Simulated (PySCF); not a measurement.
Electron correlation in Tl⁻ (thallium, charge -1)

[Xe] 4f14 5d10 6s2 6p2, high-spin 3P determinant. Computed with PySCF 2.14 in x2c-TZVPPall with one added diffuse shell each of s, p, d, f type (12s8p7d4f, 99 functions), with scalar relativity by spin-free X2C-1e. Frozen: [Xe] 4f14 5d10; 4 electrons correlated.

```
  level  correlation energy (mhartree)
   CCSD                         -45.03
    (T)                          -1.47
CCSD(T)                         -46.50
```

Diagnostics: T1 = 0.011, D1 = 0.0256, largest double amplitude 0.075.

Spin-orbit coupling is strong in this species (close to jj coupling), so the high-spin LS determinant is a model state, not a physical level.

Cost of the coupled-cluster step: about 10 core-seconds, for 4 correlated electrons.

Spin-orbit coupling is strong in this species, so the high-spin LS determinant is a model state.
